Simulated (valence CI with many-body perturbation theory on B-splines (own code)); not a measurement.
## Sg LXVI: magnetic and hyperfine properties of the levels

Calculated by relativistic CI+MBPT: five valence electrons over a frozen Dirac-Fock core [Kr], radial functions for each j: 7 s, 7 p, 8 d, 6 f, 4 g, 1 h, with the one-electron correlation potential Σ1 (screened to all orders), the two-electron term Σ2, the three-electron term Σ3, Breit, model QED; selected single and double excitations, second order for the rest, scaled by the run's own slope (own B-spline code, finite nucleus).

No measured spectrum was set against this ion. As an estimate, large intervals hold to a few tenths of a per cent, small ones and those within an open d or f shell to about a per cent. Excitations out of the core, of the other parity, are not computed and may begin above about 233 eV (a cautious bound); beyond it only levels of the ground parity were kept, without lifetimes.

A/g_I is the dipole constant over the nuclear g factor μ/I (μ in nuclear magnetons, uniformly magnetised nucleus), B/Q the quadrupole constant per barn. Both hold the static response of the core; the bare values leave it out. Large factors of s and p1/2 electrons are usually good to 5 to 10 %; those of open d and f shells near neutrality can be off by tens of per cent, and small factors of p3/2, d and f electrons come from cancelling terms and can be off by a factor of two or in sign, in half-filled shells by more. B is blank for J = 1/2, where it vanishes, and for nearly pure S terms. Energies count from the lowest level.

Levels are named by their leading jj configuration (3d3/2^4 stands for four electrons in 3d with j = 3/2), which in mixed levels can hold well under half, so a name can repeat and another be missing. Letters in brackets count levels of one name in rising energy.

```
                      Level  E (eV)      g  A/g_I (MHz)  A/g_I bare  B/Q (MHz/b)  B/Q bare
      (4d3/2^4 4d5/2) J=5/2    0.00  1.217        39700       42200        91300     87300
(4d3/2^3 4d5/2^2) J=5/2 [a]  109.97  1.311        19700       22900        26500     25000
(4d3/2^3 4d5/2^2) J=7/2 [a]  117.13  1.169        44600       46500       107000    103000
(4d3/2^3 4d5/2^2) J=3/2 [a]  118.41  1.102        62800       64300        81400     78500
   (4d3/2^3 4d5/2^2) J=11/2  118.51  1.086        62300       63500       -19900    -20500
    (4d3/2^3 4d5/2^2) J=9/2  121.98  1.124        54400       55900       102000     98700
(4d3/2^3 4d5/2^2) J=5/2 [b]  124.61  1.116        56500       58000       -11100    -10500
(4d3/2^3 4d5/2^2) J=7/2 [b]  127.06  1.051        69600       70600      -121000   -117000
    (4d3/2^3 4d5/2^2) J=1/2  127.96  1.681       -42400      -35500                       
(4d3/2^3 4d5/2^2) J=3/2 [b]  139.67  0.812       113000      112000      -117000   -113000
(4d3/2^2 4d5/2^3) J=5/2 [a]  226.15  1.347         9140       12500         2610      2540
(4d3/2^2 4d5/2^3) J=7/2 [a]  232.25  1.207        37600       39800        -1410     -1370
   (4d3/2^2 4d5/2^3) J=11/2  232.95  1.093        59900       61100          637       654
(4d3/2^2 4d5/2^3) J=9/2 [a]  233.98  1.141        50600       52300        -4120     -3990
   (4d3/2^2 4d5/2^3) J=13/2  236.68  1.066        65400       66400        -6.56      30.0
(4d3/2^2 4d5/2^3) J=1/2 [a]  236.91  0.398       197000      193000                       
(4d3/2^2 4d5/2^3) J=3/2 [a]  238.12  1.153        48700       50500        -63.5      -128
(4d3/2^2 4d5/2^3) J=5/2 [b]  238.56  1.018        74700       75200        -4170     -3960
(4d3/2^2 4d5/2^3) J=9/2 [b]  242.41  1.099        58800       60100          861       837
(4d3/2^2 4d5/2^3) J=7/2 [b]  243.80  0.981        82100       82400        -2490     -2390
(4d3/2^2 4d5/2^3) J=3/2 [b]  244.74  0.866       104000      104000         4920      4860
(4d3/2^2 4d5/2^3) J=5/2 [c]  244.84  1.051        68200       69000         3050      2860
(4d3/2^2 4d5/2^3) J=1/2 [b]  249.01  1.730       -63400      -56600                       
(4d3/2^2 4d5/2^3) J=7/2 [c]  249.49  1.025        73700       74300         2130      2040
(4d3/2^2 4d5/2^3) J=9/2 [c]  255.04  1.101        58500       59800        11700     11400
(4d3/2^2 4d5/2^3) J=3/2 [c]  264.01  1.176        44100       46100       -10300     -9970
(4d3/2^2 4d5/2^3) J=5/2 [d]  267.37  1.173        44300       46200         8940      8690
  (4d3/2 4d5/2^4) J=5/2 [a]  350.08  1.269        22300       24900       -30200    -28600
  (4d3/2 4d5/2^4) J=7/2 [a]  356.52  1.176        43900       45900      -113000   -109000
     (4d3/2 4d5/2^4) J=11/2  357.94  1.075        62900       64000        19600     20200
  (4d3/2 4d5/2^4) J=3/2 [a]  358.07  1.039        66100       66700       -82800    -79800
      (4d3/2 4d5/2^4) J=9/2  361.81  1.117        54800       56200      -111000   -107000
  (4d3/2 4d5/2^4) J=5/2 [b]  364.67  1.108        56400       57700        16400     15700
  (4d3/2 4d5/2^4) J=7/2 [b]  366.85  1.029        71300       71900       129000    124000
      (4d3/2 4d5/2^4) J=1/2  369.82  1.485       -33200      -29300                       
  (4d3/2 4d5/2^4) J=3/2 [b]  381.00  0.840       112000      111000       124000    120000
```

Cost: the run behind this took 3.5 min on one thread of Intel Xeon at 2.3 GHz. The host was shared, so the time is rough.
